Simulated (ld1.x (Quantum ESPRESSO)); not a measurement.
**At, TM: configuration errors across variants**

ld1.x (Quantum ESPRESSO) 7.5 input, shortened:

```
&input
   title='At', zed=85., rel=1, dft='PBE', iswitch=3,
   config='[Xe] 4f14 5d10 6s2 6p4 6d-2'
 /
 &inputp
   pseudotype=2, tm=.true., lloc=0,
   nlcc=.false.
 /
3
6P  2  1   4.00   0.00  1.90  1.90  0.0
6D  3  2  -2.00   0.10  1.90  1.90  0.0
6S  1  0   2.00   0.00  1.55  1.55  0.0
 &test
   configts(1)='6s2 6p4'
 /
```

All-electron excitation energies from the reference (eV): (1) 6s2 6p5 -10.484; (2) 6s2 6p3 18.702; (3) 6s2 6p2 46.329; (4) 6s1 6p5 13.539; (5) 6s2 6p1 83.444; (6) 6s2 6p5.3 -12.160; (7) 6s1 6p6 2.381.

A true bound ghost makes a file unfit for plane-wave use even where its test errors are small: the radial tests pick states by their node count and pass the ghost by.

Errors AE − PS in meV (a dash: test not solved or not reliable):

| change | (1) | (2) | (3) | (4) | (5) | (6) | (7) | bound ghosts |
| --- | --- | --- | --- | --- | --- | --- | --- | --- |
| base | +5.2 | -11 | -33 | +8.5 | -46 | +6.5 | +13 | d |
| wave 6p (bound): rc 1.90 bohr becomes 6p (bound): rc 1.58 bohr | +5.7 | -10 | -30 | +57 | -42 | +7.3 | +71 | p, d |
| wave 6p (bound): rc 1.90 bohr becomes 6p (bound): rc 2.00 bohr | +5.2 | -11 | -31 | +7.7 | -38 | +6.5 | +13 | d |
| wave 6p (bound): rc 1.90 bohr becomes 6p (bound): rc 2.32 bohr | +5.3 | -11 | -30 | +7.7 | -34 | +6.5 | +13 | d |
| wave 6p (bound): rc 1.90 bohr becomes 6p (bound): rc 2.52 bohr | +5.2 | -12 | -35 | +10 | -53 | +6.5 | +14 | d |
| wave 6p (bound): rc 1.90 bohr becomes 6p (bound): rc 2.78 bohr | +5.1 | -13 | -46 | +17 | -96 | +6.5 | +18 | d |

Q: Give the same row for: wave 6p (bound): rc 1.90 bohr becomes 6p (bound): rc 1.84 bohr.

A: +5.2, -12, -34, +9.9, -51, +6.5, +14; bound ghosts: d.

Run times: 7 timed runs behind this took 1.7 to 1.8 s of wall time each (median 1.8 s), on one thread (processor not recorded).
